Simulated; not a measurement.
Reactions of C$_{2}$H$_{4}$OSi (`C#C[SiH2]O`).

Gas-phase electronic energies from the program, PBE0-D4/def2-TZVP geometries. CBS: MP2 limit from def2 TZ/QZ plus the TZ coupled-cluster correction, frozen cores. This one scheme is used for every species. For Ge, Se outer-core shells are correlated without core-valence functions, which leaves a few kJ/mol of doubt a bond. Scalar relativity is left out up to krypton. One conformer a species, not always the lowest.

Problem. Order these by ΔE at CCSD(T)/CBS, lowest first. (An estimate is asked.)
A. `C#C[SiH2]O` + `O[SiH2][SiH3]` → `O[SiH2]O[SiH2][SiH3]` + `C#C`
B. `C#C[SiH2]O` + `S[SiH2]Cl` → `O[SiH2]S[SiH2]Cl` + `C#C`
C. `C#C[SiH2]O` + H₂O → `O[SiH2]O` + `C#C`
D. `C#C[SiH2]O` + `[SiH3][SeH]` → `C#C[Se][SiH3]` + `O[SiH3]`
E. `C#C[SiH2]O` + `FBS` → `O[SiH2]SBF` + `C#C`
F. `C#C[SiH2]O` + `[CH3][GeH2][F]` → `C#[C][GeH]([CH3])[F]` + `O[SiH3]`

Solution. A (-90.3 kJ/mol), C (-67.9 kJ/mol), B (-36.1 kJ/mol), E (-23.4 kJ/mol), F (+19.7 kJ/mol), D (+82.6 kJ/mol).

Largest T1 diagnostic: 0.014, for `FBS`.

Wall-clock times of runs on species here: PBE0-D4/def2-TZVP vibrational analysis (12 runs), 0.8 s to 2.5 min each. They ran on 2 to 4 threads of various AMD EPYC and Arm Neoverse processors (where recorded). Some shared hosts; development build.
